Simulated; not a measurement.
A set of 12 reactions (ligand exchange), with CCSD(T)/CBS values in kJ/mol:

```
                                                                                reaction      ΔE
      `F[Si]1([SiH3])[O][GeH2]1` + `OCS[SiH3]` → `[SiH3]OCS[SiH3]` + `F[SiH]1[O][GeH2]1`   -78.3
                                                `[PH2][GaH2]` + HCl → `[Cl][GaH2]` + PH₃   -79.5
                 `CN([SiH2]F)[SiH](O)O` + `O[SiH2]F` → `F[SiH2]O[SiH2]F` + `CN[SiH](O)O`   -53.2
`[F][Zn][GeH]1[CH2][SiH2]1` + `CC(C)(C)O` → `CC(C)(C)[O][Zn][F]` + `[CH2]1[SiH2][GeH2]1`    50.7
                   `BOC[SiH2]Br` + `C[SiH2]N[SiH3]` → `BN([SiH3])[SiH2]C` + `OC[SiH2]Br`    18.7
                                  `[BH2][SbH][CH3]` + `BNCC` → `BN(B)CC` + `[CH3][SbH2]`   -91.2
                                       `FC#[C][GeH3]` + `OPO` → `O[P](O)[GeH3]` + `C#CF`    19.9
                                `[F][Ga]([Cl])[GeH3]` + HCl → `[F][Ga]([Cl])[Cl]` + GeH₄   -49.5
                   `[SiH3][SbH2]` + `O[SiH2][SiH2]O` → `O[SiH2][SiH2]O[SiH3]` + `[SbH3]`   -65.1
                                             `BOC[SiH3]` + `CNC` → `CN(C)[SiH3]` + `BOC`   -62.8
              `CO[SiH](F)S[SiH2]Cl` + `[OH][SnH3]` → `Cl[SiH2][O][SnH3]` + `CO[SiH](F)S`   -62.2
                  `[CH3][Ti]([Cl])([Cl])[Cl]` + CH₃SH → `C[S][Ti]([Cl])([Cl])[Cl]` + CH₄  -126.6
```

Computed with an electronic-structure code on PBE0-D4/def2-TZVP structures; ΔE is electronic, products minus reactants. CCSD(T)/CBS adds triple-zeta CCSD(T) − MP2 to the extrapolated MP2 energy (def2 sets, frozen cores). This one scheme is used for every species. Functionals use def2-TZVPP. B3LYP here is the variant with VWN-RPA as its local correlation; programs differ in this. Elements past krypton have def2 core potentials. For Br, Ga, Ge, Sb, Sn, Ti outer-core shells are correlated without core-valence functions, which leaves a few kJ/mol of doubt a bond. Scalar relativity is left out up to krypton. One conformer a species, not always the lowest.

(1) Give the mean, mean absolute and largest difference (level minus CCSD(T)/CBS, kJ/mol) for: PBE-D4, PBE0-D4, ωB97X-V, ωB97M-V, B2PLYP, PBE, r2SCAN, PBE0, B3LYP, MP2/def2-TZVPP, SCS-MP2/def2-TZVPP, CCSD/def2-TZVPP, CCSD(T)/def2-TZVPP, HF/def2-QZVPP. (An estimate is asked.)

The largest T1 diagnostic in the set is 0.026, for `C[S][Ti]([Cl])([Cl])[Cl]` (customary mark 0.02).

CCSD(T)/CBS is a level of theory with its own doubt, and the functionals carry their triple-zeta basis error, so these figures describe this set and don't rank the functionals.

Answers

(1) Computed: 
| level | mean | mean absolute | largest |
| --- | --- | --- | --- |
| PBE-D4 | 6.6 | 11.9 | 27.8 |
| PBE0-D4 | 4.6 | 6.7 | 18.2 |
| ωB97X-V | -0.6 | 3.6 | 12.9 |
| ωB97M-V | -0.4 | 3.8 | 11.7 |
| B2PLYP | -3.2 | 4.4 | -12.9 |
| PBE | 7.5 | 10.9 | 28.7 |
| r2SCAN | 0.2 | 3.5 | 9.6 |
| PBE0 | 5.5 | 6.4 | 19.0 |
| B3LYP | -0.2 | 4.6 | -10.0 |
| MP2/def2-TZVPP | -3.6 | 6.0 | -20.6 |
| SCS-MP2/def2-TZVPP | -4.7 | 7.5 | -14.5 |
| CCSD/def2-TZVPP | -1.1 | 6.2 | 19.6 |
| CCSD(T)/def2-TZVPP | -1.6 | 3.0 | 6.7 |
| HF/def2-QZVPP | -9.2 | 21.0 | 37.8 |

Wall-clock times of runs on species here (2 to 16 atoms): PBE-D4/def2-TZVPP single point (47 runs), 0.25 to 9.5 s each on 2 to 8 threads, plus one NVIDIA H100 GPU for 5 of the runs; B97M-V/def2-TZVPP single point (41 runs), 0.7 to 75 s each on 2 to 8 threads, plus one NVIDIA H100 GPU for 3 of the runs; wB97M-V/def2-TZVPP single point (47 runs), 0.8 to 20 s each on 2 to 8 threads, plus one NVIDIA H100 GPU for 5 of the runs; CCSD(T)/def2-QZVPP single point (11 runs), 0.95 s to 1.9 min each on 2 to 4 threads, plus one NVIDIA H100 GPU for 3 of the runs; PBE0-D4/def2-TZVP relaxation (47 runs), 0.65 s to 3.7 min each on 2 to 8 threads, plus one NVIDIA H100 GPU for 5 of the runs; PBE0-D4/def2-TZVP vibrational analysis (40 runs), 1.5 s to 4.9 min each on 2 to 8 threads, plus one NVIDIA H100 GPU for 3 of the runs. They ran on various AMD EPYC, Arm Neoverse and Intel Xeon processors (where recorded). Some hosts and some GPUs were shared, so the times are rough. The program was a development build.
